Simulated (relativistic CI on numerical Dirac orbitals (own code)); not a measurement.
# Calculated levels, Ts LXXXIX

These numbers are calculated, not measured: Dirac-Coulomb-Breit CI, KLI orbitals optimised for each configuration, model QED, unscaled Slater integrals (own radial code, finite nucleus).

Configuration list (outside the closed core [Ar]): 3d10.4s, 3d10.4p, 3d10.4d, 3d10.4f, 3d10.5s, 3d10.5p, 3d9.4s2, 3d10.5d, 3d9.4p2, 3d8.4s.4p2, 3d10.5f, 3d10.5g, 3d9.4s.4p, 3d9.4p.4d, 3d10.6s, 3d8.4s.4d2, 3d9.4p.4f, 3d10.6p, 3d8.4s.4f2, 3d10.6d, 3d9.4d2, 3d10.6f, 3d9.4s.4d, 3d9.4d.4f, 3d10.7s, 3d9.4s.4f, 3d9.4f2, 3d8.4s2.4p, 3d10.8s, 3d8.4s2.4d, 3d9.4s.5s, 3d8.4s2.4f, 3d9.4s.5p, 3d8.4s.4p.4d, 3d9.4s.5d, 3d8.4s.4p.4f. Levels of other configurations are missing.

The lowest level is 3d10.4s 2S_1/2, with 100 % of that term; Hund's rules for 3d10.4s give 2S with J = 1/2, in agreement.

```
No.  Configuration  Term    J   E (eV)    %            jj configuration (%)
  1        3d10.4s    2S  1/2     0.00  100                        4s (100)
  2        3d10.4p   2P°  1/2   219.35  100                     4p1/2 (100)
  3        3d10.4p   2P°  3/2  1499.95  100                     4p3/2 (100)
  4        3d10.4d    2D  3/2  1805.17  100                     4d3/2 (100)
  5        3d10.4d    2D  5/2  2023.53  100                     4d5/2 (100)
  6        3d10.4f   2F°  5/2  2328.46  100                     4f5/2 (100)
  7        3d10.4f   2F°  7/2  2399.61  100                     4f7/2 (100)
  8        3d10.5s    2S  1/2  3755.68  100                        5s (100)
  9        3d10.5p   2P°  1/2  3861.86  100                     5p1/2 (100)
 10        3d9.4s2    2D  5/2  4167.13  100                   3d5/2^5 (100)
 11      3d9.4s.4p   4D°  5/2  4357.26   29          3d5/2^5 4s 4p1/2 (100)
 12      3d9.4s.4p   2F°  7/2  4373.15   43          3d5/2^5 4s 4p1/2 (100)
 13      3d9.4s.4p   2F°  5/2  4375.34   37          3d5/2^5 4s 4p1/2 (100)
 14      3d9.4s.4p   2P°  3/2  4377.03   39          3d5/2^5 4s 4p1/2 (100)
 15        3d10.5p   2P°  3/2  4472.21  100                     5p3/2 (100)
 16    3d9.4p2(1S)    2D  5/2  4601.59   38           3d5/2^5 4p1/2^2 (100)
 17        3d10.5d    2D  3/2  4620.84  100                     5d3/2 (100)
 18        3d10.5d    2D  5/2  4729.31  100                     5d5/2 (100)
 19        3d9.4s2    2D  3/2  4746.97  100           3d3/2^3 3d5/2^6 (100)
 20        3d10.5f   2F°  5/2  4866.89  100                     5f5/2 (100)
 21        3d10.5f   2F°  7/2  4905.82  100                     5f7/2 (100)
 22      3d9.4s.4p   4F°  3/2  4937.43   64  3d3/2^3 3d5/2^6 4s 4p1/2 (100)
 23      3d9.4s.4p   2F°  5/2  4953.26   41  3d3/2^3 3d5/2^6 4s 4p1/2 (100)
 24      3d9.4s.4p   2P°  3/2  4958.54   30  3d3/2^3 3d5/2^6 4s 4p1/2 (100)
 25      3d9.4s.4p   4D°  1/2  4960.21   51  3d3/2^3 3d5/2^6 4s 4p1/2 (100)
 26        3d10.5g    2G  7/2  4981.85  100                     5g7/2 (100)
 27        3d10.5g    2G  9/2  5000.38  100                     5g9/2 (100)
 28    3d9.4p2(1S)    2D  3/2  5183.73   44   3d3/2^3 3d5/2^6 4p1/2^2 (100)
 29        3d10.6s    2S  1/2  5628.75  100                        6s (100)
 30      3d9.4s.4p   4F°  9/2  5643.17  100          3d5/2^5 4s 4p3/2 (100)
```

Energies count from the lowest computed level; ° marks odd parity. Percentages are summed over parent terms; the parents shown are those of the largest component, closed shells are left out there. Filled j subshells are mostly left out of the jj labels.

The mean weight of the leading LS term, summed over parents, in these 30 levels is 80 %, and that of the leading jj configuration (from the same eigenvectors) 100 %, so jj coupling describes them better and the LS labels are nominal.

At this charge energies of transitions that change n are usually good to better than 1 %, and those within a shell (Δn = 0) to a few per cent.

LS names give the leading component of a level, which can be under half, so a name can repeat, a term be missing and a line seem to break the LS rules.

Cost: the run behind this took 4 s on one thread (processor not recorded).
